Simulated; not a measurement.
Task: The bohrium ion Bh+, 106 electrons, occupied as [Rn] 5f14 6d4 7s2. Method: scalar-relativistic Kohn-Sham, OLYP, spin-polarised, spherical densities, finite nucleus; open shells are filled with parallel spins first (spin-orbit coupling, left out, can overturn this in heavy ions); Fermi nuclear charge, rms radius 5.97 fm (estimated from 0.836 A^(1/3) + 0.57 fm); computed with a radial shooting solver on a logarithmic mesh with Libxc functionals. Some entries of the table are withheld. Estimate them.

orbital  occ.  eigenvalue (hartree)  <r^2> (bohr^2)
1s down     1             -6241.958       0.0001650
1s up       1             -6241.958       0.0001650
2s up       1             -1243.430        0.002413
2s down     1             -1243.426        0.002413
2p up       3             -963.9994        0.002397
2p down     3             -963.9960        0.002397
3s up       1             -329.0767         0.01559
3s down     1             -329.0753         0.01559
3p up       3             -253.9499         0.01807
3p down     3             -253.9484         0.01807
3d up       5             -203.7647         0.01532
3d down     5             -203.7621         0.01532
4s up       1             -91.57985         0.06993
4s down     1             -91.57687         0.06993
4p up       3             -67.20534         0.08626
4p down     3             -67.20254         0.08626
4d up       5             -48.08056         0.09297
4d down     5             -48.07720         0.09296
4f up       7             -29.63526         0.08530
4f down     7             -29.63209         0.08530
5s up       1             -22.72380          0.2753
5s down     1             -22.71664          0.2753
5p up       3             -14.72312          0.3636
5p down     3             -14.71743          0.3637
5d up       5              -7.92636          0.4769
5d down     5              -7.92145          0.4765
6s up       1              -3.95583           1.237
6s down     1              -3.92458           1.221
6p up       3                   (1)           1.983
6p down     3                   (2)           1.937
5f up       7              -1.69944          0.8145
5f down     7              -1.68452          0.7992
7s up       1              -0.56976           7.811
6d up       4                   (3)             (4)
7s down     1              -0.48870           8.827
6d down     0                   (5)             (6)

Result: 
(1) 6p up eigenvalue (hartree): -1.98492
(2) 6p down eigenvalue (hartree): -1.91472
(3) 6d up eigenvalue (hartree): -0.51080
(4) 6d up <r^2> (bohr^2): 4.686
(5) 6d down eigenvalue (hartree): -0.40960
(6) 6d down <r^2> (bohr^2): 5.146

Timing: the run behind this needed 0.4 s (wall time) on one thread (processor not recorded).
